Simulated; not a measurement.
Born–Oppenheimer molecular dynamics of C3H8BFOSi (15 atoms, charge 0, multiplicity 1). It starts from a relaxed structure.

Theory: UKS PBE-D4/STO-3G.

| Item | Value |
| --- | --- |
| ensemble | NVT, Langevin thermostat |
| time step | 0.5 fs |
| steps asked | 237 |
| set temperature | 2000 K |
| friction | 0.005 /fs |
| seed | 150423 |

First frame:

```xyz
15
Properties=species:S:1:pos:R:3
C -2.013 0.298 -0.118
C -0.725 -0.288 0.588
O -0.895 0.005 2.022
F -0.664 -1.694 0.384
C 0.610 0.362 0.027
B 1.975 -0.069 0.480
Si 2.005 -0.067 -1.390
H -1.972 0.101 -1.206
H -2.920 -0.177 0.300
H -2.071 1.389 0.049
H 0.050 -0.236 2.379
H 0.410 1.373 -0.371
H 2.299 -0.833 1.312
H 1.900 1.091 -2.264
H 1.988 -1.306 -2.163
```

(1) What does the run give?

(2) What happens to the structure?

(3) How do temperature and energy run in time?

## Answers

(1) The run went to its last step.

```
steps done                                               : 237
time covered                                             : 118.5 fs
mean temperature over the second half                    : 1133 K
spread of the potential energy over the second half      : 20.9 meV per atom
mean potential energy of the second half above the start : 109.4 meV per atom
```

The mean temperature of the second half is 43 % below the set value. A run of 0.12 ps of so small a system gives no equilibrium averages. Limits of this set-up: minimal basis.

(2) The same pairs are bonded in the first frame and the last. Pairs count as bonded within 1.25 times the sum of covalent radii (0.12 Å more for H–H). Another seed would give other details.

(3) 
```
time (fs)  T (K)  potential energy less start (eV)
      0.0   1867                             0.000
      9.5    974                             1.645
     19.0   1102                             1.335
     28.5    993                             1.907
     38.0    801                             2.222
     47.5    736                             2.253
     57.0   1097                             2.006
     66.5   1039                             1.960
     76.0    933                             2.019
     85.5    969                             2.062
     95.0   1207                             1.498
    104.5   1081                             1.482
    114.0   1168                             1.338
```

Run time: 19 min on 1 thread of Arm Neoverse V2, on a shared host, peak memory 0.14 GiB.
